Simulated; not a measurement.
Reactions of AlH6NSeSi, SMILES `N[SiH2][AlH][SeH]`.

Computed with an electronic-structure code on PBE0-D4/def2-TZVP structures; ΔE is electronic, products minus reactants. CBS: MP2 limit from def2 TZ/QZ plus the TZ coupled-cluster correction, frozen cores. This one scheme is used for every species. DFT in def2-TZVPP. Elements past krypton have def2 core potentials. For Ge, In, Se, Sn outer-core shells are correlated without core-valence functions, which leaves a few kJ/mol of doubt a bond. Scalar relativity is left out up to krypton. One conformer a species, not always the lowest. Close contacts that the SMILES don't draw, and that count in the energies: Se···Al 2.70 Å in `[AlH2][CH2][SiH2][SeH]`.

```tsv
reaction	CCSD(T)/CBS(def2) (eV)
`N[SiH2][AlH][SeH]` + `CCl` → `Cl[CH2][AlH][SeH]` + `N[SiH3]`	-0.01
`N[SiH2][AlH][SeH]` + `C=CC=[Se]` → `C=CC(=[Se])[SeH]` + `N[SiH2][AlH2]`	?
`N[SiH2][AlH][SeH]` + `[AlH2][SH]` → `N[SiH2][S][AlH2]` + `[AlH2][SeH]`	-0.84
`N[SiH2][AlH][SeH]` + `[AlH2][CH2][SiH3]` → `[AlH2][CH2][SiH2][SeH]` + `N[SiH2][AlH2]`	?
`N[SiH2][AlH][SeH]` + `[CH3][SnH3]` → `[CH3][SnH2][SeH]` + `N[SiH2][AlH2]`	0.47
`N[SiH2][AlH][SeH]` + `C1[SiH2][SiH2]1` → `[SeH][SiH]1C[SiH2]1` + `N[SiH2][AlH2]`	0.69
`N[SiH2][AlH][SeH]` + `[OH][GeH3]` → `N[SiH2][O][GeH3]` + `[AlH2][SeH]`	-1.35
`N[SiH2][AlH][SeH]` + `OCF` → `N[SiH2]C(O)F` + `[AlH2][SeH]`	0.13
`N[SiH2][AlH][SeH]` + `[F][InH][Cl]` → `[F][In]([Cl])[SeH]` + `N[SiH2][AlH2]`	0.29
`N[SiH2][AlH][SeH]` + `OPO` → `OP(O)[SeH]` + `N[SiH2][AlH2]`	?
```

Q: Fill in the missing values. (Best estimate.)

A: the program gave: `N[SiH2][AlH][SeH]` + `C=CC=[Se]` → `C=CC(=[Se])[SeH]` + `N[SiH2][AlH2]`: +1.57 eV; `N[SiH2][AlH][SeH]` + `[AlH2][CH2][SiH3]` → `[AlH2][CH2][SiH2][SeH]` + `N[SiH2][AlH2]`: +0.31 eV; `N[SiH2][AlH][SeH]` + `OPO` → `OP(O)[SeH]` + `N[SiH2][AlH2]`: +1.10 eV.

Largest T1 diagnostic: 0.018, for `C=CC=[Se]`.

Wall-clock times of runs on species here (4 to 11 atoms): PBE0-D4/def2-TZVPP single point (24 runs), 0.4 to 5.5 s each; PBE0-D4/def2-TZVP relaxation (24 runs), 2.2 s to 3.4 min each; CCSD(T)/def2-TZVPP single point (24 runs), 2.5 s to 7.2 min each; PBE0-D4/def2-TZVP vibrational analysis (19 runs), 11 s to 3.8 min each. They ran on 2 to 4 threads of various AMD EPYC, Arm Neoverse and Intel Xeon processors (where recorded). Some hosts were shared, and the program was a development build.
